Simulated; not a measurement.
`[SeH][SiH]1C[SiH2]1` + `COCO` → `COC(O)[SeH]` + `C1[SiH2][SiH2]1`  (formal exchange of groups at the Se–Si bond)

Gas-phase electronic energies from the program, PBE0-D4/def2-TZVP geometries. CCSD(T)/CBS adds triple-zeta CCSD(T) − MP2 to the extrapolated MP2 energy (def2 sets, frozen cores). This one scheme is used for every species. Functionals use def2-TZVPP. For Se outer-core shells are correlated without core-valence functions, which leaves a few kJ/mol of doubt a bond. Scalar relativity is left out up to krypton. Each species was taken in one conformer, which may not be the lowest.

```
        level  ΔE (kcal/mol)
      PBE0-D4           28.5
MP2/CBS(def2)           29.3
```

Q: What does CCSD(T)/CBS give? (Estimate.)

A: Computed: +28.2 kcal/mol. The listed levels differ from it by 0.3, 1.1 kcal/mol.

Largest T1 diagnostic among the species: 0.013.

From PBE to PBE0 (25 % exact exchange), in def2-TZVPP and without D4, ΔE moves by +1.4 kcal/mol. In def2-TZVPP, CCSD(T) changes the Hartree–Fock value by −2.4 kcal/mol (the triples alone add −0.4 kcal/mol) and MP2 changes it by −1.4 kcal/mol.

CCSD(T)/CBS has its own doubt, a few kJ/mol and more with outer-core shells, so smaller differences from it don't rank the levels.

Wall-clock times of runs on species here (9 to 11 atoms): PBE0-D4/def2-TZVPP single point (4 runs), 2.7 to 4.2 s each; PBE0-D4/def2-TZVP vibrational analysis (2 runs), 73 s to 2.9 min each. They ran on 2 to 4 threads of various AMD EPYC and Arm Neoverse processors. The hosts were shared, so the times are rough. The program was a development build.
